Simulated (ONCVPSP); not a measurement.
**Transferability test, ONCV potential for thorium**

thorium (Th), optimised norm-conserving Vanderbilt (ONCV), made with ONCVPSP 4.0.1 (Wu-Cohen, scalar-relativistic). Core [Xe] 4f14 5d10, reference 6s2 6p6 6d2 7s1.5 7p0.5. Waves: 6s+7s: rc 2.25 bohr, ncon 4, nbas 8, qcut 4.5 1/bohr, 2 projectors; 6p+7p: rc 3.30 bohr, ncon 4, nbas 7, qcut 4.4 1/bohr, 2 projectors; 6d: rc 4.00 bohr, ncon 3, nbas 8, qcut 4.5 1/bohr, 2 projectors, debl 1.3 Ha; f scattering state at 0.22 Ha: rc 3.45 bohr, ncon 5, nbas 9, qcut 3.7 1/bohr, 2 projectors, debl 2.7 Ha. Local part: polynomial inside 1.75 bohr (lpopt 1, dvloc0 -1 Ha). Core correction: Teter function, fcfact 1.75, rcfact 1.15.

In the f channel the program set the typed energies aside and used -0.164, 2.536 Ha.

Energies are relative to the spin-unpolarised reference configuration 6s2 6p6 6d2 7s1.5 7p0.5; without spin polarisation the order of configurations can differ from experiment.

```json
{"valence configuration": "6s2 6p6 6d2 7s2 7p0", "charge": "0", "ΔE all-electron (eV)": "-1.645", "error AE − PS (meV)": "0.0"}
{"valence configuration": "6s2 6p6 6d2 7s1 7p0", "charge": "+1", "ΔE all-electron (eV)": "5.290", "error AE − PS (meV)": "-2.7"}
{"valence configuration": "6s2 6p6 6d1 7s2 7p1", "charge": "0", "ΔE all-electron (eV)": "0.670", "error AE − PS (meV)": "-1.7"}
```

Problem. What are ΔE and the potential's error for 6s2 6p6 6d2 7s0 7p0?

Solution. ΔE = 17.465 eV all-electron; the error (AE − PS) is -12 meV.

Levels in the configuration 6s2 6p6 6d2 7s0 7p0:

```csv
level,all-electron (eV),pseudo (eV)
6s,-58.862,-58.898
6p,-36.184,-36.197
6d,-14.882,-14.879
```

Note: no bound ghost flagged but for a GHOST(-) flag that falls on a real empty level of the atom; GHOST(+) flagged for s at 57.9 eV.

The ONCVPSP run behind this needed 8.5 s of wall time on one thread (processor not recorded).
